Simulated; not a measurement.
# Nudged elastic band run: CH4F2O2Si

input.yaml

```yaml
crystal:
  periodic: [false, false, false]
  atoms:
    - { symbol: Si, position_ang: [0.020755, -0.198926, 1.175603] }
    - { symbol: O, position_ang: [0.809963, 1.237551, 0.83985] }
    - { symbol: O, position_ang: [-0.513848, -0.843892, -0.261693] }
    - { symbol: C, position_ang: [-0.354657, -0.294138, -1.603505] }
    - { symbol: H, position_ang: [0.199323, 0.648935, -1.579681] }
    - { symbol: F, position_ang: [1.015747, -1.273, 1.980009] }
    - { symbol: F, position_ang: [-1.2492, 0.030439, 2.236458] }
    - { symbol: H, position_ang: [1.245221, 1.867368, 1.428036] }
    - { symbol: H, position_ang: [-1.35435, -0.13845, -2.015171] }
    - { symbol: H, position_ang: [0.181145, -1.035887, -2.199805] }
magnetization:
  spin_polarized: true
basis:
  gaussian: { orbitals: "6-31G" }
hamiltonian:
  xc: r2scan
neb:
  order_check: false
  images: 7
  f_tol: 0.05
  max_iterations: 60
  final_atoms:
    - { symbol: Si, position_ang: [-0.21370018, -0.39310144, 0.48366471] }
    - { symbol: O, position_ang: [0.85600195, 1.37756029, 0.46365843] }
    - { symbol: O, position_ang: [-0.88644314, -1.87141903, -0.17331773] }
    - { symbol: C, position_ang: [-0.49563872, -0.79243429, -1.28921908] }
    - { symbol: H, position_ang: [0.48824491, 2.24368836, 0.21984082] }
    - { symbol: F, position_ang: [1.10200963, -0.7918536, 1.47347562] }
    - { symbol: F, position_ang: [-1.34067183, 0.40544005, 1.45111201] }
    - { symbol: H, position_ang: [1.55571632, 1.41836574, 1.14194019] }
    - { symbol: H, position_ang: [-1.37130375, -0.44496392, -1.83681868] }
    - { symbol: H, position_ang: [0.30588382, -1.15128216, -1.93423529] }
  initial_path:
    images:
      - { positions_ang: [[0.020755, -0.198926, 1.175603], [0.809963, 1.237551, 0.83985], [-0.513848, -0.843892, -0.261693], [-0.354657, -0.294138, -1.603505], [0.199323, 0.648935, -1.579681], [1.015747, -1.273, 1.980009], [-1.2492, 0.030439, 2.236458], [1.245221, 1.867368, 1.428036], [-1.35435, -0.13845, -2.015171], [0.181145, -1.035887, -2.199805]] }
      - { positions_ang: [[-0.00690943, -0.27303077, 1.11160304], [0.8114894, 1.24241707, 0.71710572], [-0.42007089, -0.98572645, -0.28185372], [-0.35511866, -0.28849665, -1.51237191], [0.2314297, 0.69713504, -1.37817166], [0.95920157, -1.19885022, 2.02137383], [-1.2985987, 0.02897967, 2.0654681], [1.2889943, 1.8262927, 1.31020438], [-1.37105003, -0.13406326, -1.85706447], [0.16073173, -0.91465713, -2.19619232]] }
      - { positions_ang: [[-0.03457386, -0.34713554, 1.04760309], [0.81301581, 1.24728314, 0.59436145], [-0.32629378, -1.1275609, -0.30201443], [-0.35558032, -0.2828553, -1.42123881], [0.26353641, 0.74533509, -1.17666233], [0.90265615, -1.12470043, 2.06273865], [-1.34799741, 0.02752033, 1.8944782], [1.3327676, 1.7852174, 1.19237277], [-1.38775007, -0.12967653, -1.69895794], [0.14031847, -0.79342726, -2.19257965]] }
      - { positions_ang: [[-0.06223829, -0.42124031, 0.98360313], [0.81454221, 1.25214921, 0.47161717], [-0.23251667, -1.26939535, -0.32217515], [-0.35604197, -0.27721394, -1.33010572], [0.29564311, 0.79353513, -0.97515299], [0.84611072, -1.05055065, 2.10410348], [-1.39739611, 0.026061, 1.72348831], [1.3765409, 1.74414209, 1.07454115], [-1.4044501, -0.12528979, -1.54085141], [0.1199052, -0.67219739, -2.18896697]] }
      - { positions_ang: [[-0.08990272, -0.49534507, 0.91960318], [0.81606862, 1.25701528, 0.34887289], [-0.13873956, -1.41122981, -0.34233587], [-0.35650363, -0.27157259, -1.23897262], [0.32774981, 0.84173517, -0.77364366], [0.78956529, -0.97640086, 2.1454683], [-1.44679482, 0.02460166, 1.55249841], [1.4203142, 1.70306679, 0.95670954], [-1.42115014, -0.12090306, -1.38274488], [0.09949193, -0.55096752, -2.18535429]] }
      - { positions_ang: [[-0.12085208, -0.46978417, 0.81061856], [0.82605195, 1.28715153, 0.37756928], [-0.32566545, -1.52627711, -0.30008133], [-0.3912874, -0.40178802, -1.25153424], [0.36787359, 1.19222347, -0.52527254], [0.86767638, -0.93026405, 1.97747013], [-1.42026407, 0.11981126, 1.52715181], [1.45416473, 1.63189153, 1.0030172], [-1.40868854, -0.20191827, -1.49626333], [0.1510899, -0.70104618, -2.12257454]] }
      - { positions_ang: [[-0.15180145, -0.44422326, 0.70163394], [0.83603528, 1.31728778, 0.40626566], [-0.51259135, -1.64132442, -0.2578268], [-0.42607118, -0.53200344, -1.26409585], [0.40799736, 1.54271177, -0.27690142], [0.94578746, -0.88412723, 1.80947196], [-1.39373332, 0.21502086, 1.50180521], [1.48801526, 1.56071627, 1.04932486], [-1.39622694, -0.28293349, -1.60978178], [0.20268788, -0.85112484, -2.05979479]] }
      - { positions_ang: [[-0.18275081, -0.41866235, 0.59264932], [0.84601861, 1.34742404, 0.43496205], [-0.69951724, -1.75637173, -0.21557226], [-0.46085495, -0.66221887, -1.27665747], [0.44812113, 1.89320007, -0.0285303], [1.02389854, -0.83799041, 1.64147379], [-1.36720258, 0.31023045, 1.47645861], [1.52186579, 1.489541, 1.09563253], [-1.38376535, -0.3639487, -1.72330023], [0.25428585, -1.0012035, -1.99701504]] }
      - { positions_ang: [[-0.21370018, -0.39310144, 0.48366471], [0.85600195, 1.37756029, 0.46365843], [-0.88644314, -1.87141903, -0.17331773], [-0.49563872, -0.79243429, -1.28921908], [0.48824491, 2.24368836, 0.21984082], [1.10200963, -0.7918536, 1.47347562], [-1.34067183, 0.40544005, 1.45111201], [1.55571632, 1.41836574, 1.14194019], [-1.37130375, -0.44496392, -1.83681868], [0.30588382, -1.15128216, -1.93423529]] }
```

Launched with:

```bash
$ dft run input.yaml --threads 2 --pin off --max-ram 3072MiB --backend cpu --events-out ev --progress --plain --runs-dir out
```

Output, in part (warnings, iteration lines, the closing report on the highest movable image, with atoms numbered from 0):

```
NEB end point (image 0): max|allowed force component| = 2.880e-2 eV/Å (the criterion of neb.relax_end_points is 1.000e-2)
NEB end point (image 8): max|allowed force component| = 2.604e-2 eV/Å (the criterion of neb.relax_end_points is 1.000e-2)
NEB iter   1: max|band force component| = 1.036e1 eV/Å  barrier→ = 4.7477 eV  barrier← = 2.2712 eV  Δτ_max = 0.2000 Å  (257 SCF iters)
NEB iter   2: max|band force component| = 4.228e0 eV/Å  barrier→ = 3.8489 eV  barrier← = 1.3723 eV  Δτ_max = 0.1912 Å  (211 SCF iters)
NEB iter   3: max|band force component| = 2.717e0 eV/Å  barrier→ = 3.2009 eV  barrier← = 0.7243 eV  Δτ_max = 0.1998 Å  (232 SCF iters)
NEB iter   4: max|band force component| = 1.130e0 eV/Å  barrier→ = 3.4027 eV  barrier← = 0.9261 eV  Δτ_max = 0.1316 Å  (220 SCF iters)
NEB iter   5: max|band force component| = 6.400e-1 eV/Å  barrier→ = 3.2510 eV  barrier← = 0.7744 eV  Δτ_max = 0.1676 Å  (218 SCF iters)
NEB iter   6: max|band force component| = 1.359e0 eV/Å  barrier→ = 3.2478 eV  barrier← = 0.7712 eV  Δτ_max = 0.0795 Å  (219 SCF iters)
NEB iter   7: max|band force component| = 6.955e-1 eV/Å  barrier→ = 3.1553 eV  barrier← = 0.6788 eV  CI = image 4  Δτ_max = 0.0849 Å  (207 SCF iters)
NEB iter   8: max|band force component| = 2.366e-1 eV/Å  barrier→ = 3.1880 eV  barrier← = 0.7115 eV  CI = image 4  Δτ_max = 0.0411 Å  (212 SCF iters)
NEB iter   9: max|band force component| = 1.474e-1 eV/Å  barrier→ = 3.1810 eV  barrier← = 0.7045 eV  CI = image 4  Δτ_max = 0.0224 Å  (198 SCF iters)
NEB iter  10: max|band force component| = 7.157e-2 eV/Å  barrier→ = 3.1767 eV  barrier← = 0.7002 eV  CI = image 4  Δτ_max = 0.0458 Å  (203 SCF iters)
NEB iter  11: max|band force component| = 7.340e-2 eV/Å  barrier→ = 3.1748 eV  barrier← = 0.6982 eV  CI = image 4  Δτ_max = 0.0230 Å  (204 SCF iters)
NEB iter  12: max|band force component| = 6.860e-2 eV/Å  barrier→ = 3.1732 eV  barrier← = 0.6967 eV  CI = image 4  Δτ_max = 0.0229 Å  (202 SCF iters)
NEB iter  13: max|band force component| = 5.223e-2 eV/Å  barrier→ = 3.1722 eV  barrier← = 0.6956 eV  CI = image 4  Δτ_max = 0.0229 Å  (203 SCF iters)
NEB iter  14: max|band force component| = 2.437e-2 eV/Å  barrier→ = 3.1716 eV  barrier← = 0.6951 eV  CI = image 4  Δτ_max = 0.0000 Å  (416 SCF iters)
Total energy: -18498.90797223 eV, -679.8223289691 hartree
Atom 0 at    -0.128342    -0.409887     0.800413 Å, force     0.004259     0.013750    -0.021175 eV/Å
Atom 1 at     0.823013     1.128197     0.432353 Å, force     0.007794     0.011784    -0.011415 eV/Å
Atom 2 at    -0.260480    -1.665714    -0.347502 Å, force    -0.007432    -0.014636     0.002244 eV/Å
Atom 3 at    -0.458849    -0.306120    -1.211250 Å, force     0.014672     0.011661     0.013771 eV/Å
Atom 4 at     0.408659     1.034556    -0.580603 Å, force    -0.012137    -0.010890    -0.002629 eV/Å
Atom 5 at     0.891254    -0.882634     2.049453 Å, force     0.004652    -0.000861     0.006683 eV/Å
Atom 6 at    -1.511743     0.084450     1.605080 Å, force    -0.007112    -0.001335     0.001708 eV/Å
Atom 7 at     1.503720     1.683000     0.858213 Å, force     0.000020    -0.008816     0.012151 eV/Å
Atom 8 at    -1.494628    -0.266042    -1.548887 Å, force    -0.002109    -0.005524     0.000754 eV/Å
Atom 9 at     0.227496    -0.399807    -2.057169 Å, force    -0.002608     0.004866    -0.002094 eV/Å
Dipole moment:     0.484922     0.945603    -0.416681 e Å
```

It converged. Neighbouring images differ by up to 1.8 eV, so the band resolves the path poorly. A vibrational analysis at the climbing image gives one clearly imaginary mode, 965i cm⁻¹: a first-order saddle point. The orbitals were unrestricted but ended closed-shell. Limits of this set-up: no polarisation functions.

Final band (atoms are numbered from 1 in the order of the input):

| image | path coordinate (Å) | energy (kJ/mol) | C4–H5 (Å) | Si1–C4 (Å) | O2–H5 (Å) |
| --- | --- | --- | --- | --- | --- |
| 0 | 0.00 | 0.0 | 1.09 | 2.81 | 2.56 |
| 1 | 0.65 | 1.8 | 1.09 | 2.76 | 2.51 |
| 2 | 1.31 | 22.0 | 1.10 | 2.61 | 2.10 |
| 3 | 1.96 | 132.1 | 1.19 | 2.31 | 1.60 |
| 4 | 2.61 | 306.0 | 1.72 | 2.04 | 1.10 |
| 5 | 3.22 | 263.2 | 2.33 | 1.88 | 0.98 |
| 6 | 3.83 | 245.4 | 2.85 | 1.85 | 0.97 |
| 7 | 4.43 | 240.2 | 3.20 | 1.84 | 0.97 |
| 8 | 5.04 | 239.0 | 3.53 | 1.84 | 0.97 |

The run took 5.5 min on 2 threads of Intel(R) Xeon(R) Platinum 8488C (Sapphire Rapids) (shared host), peak memory 0.23 GiB.
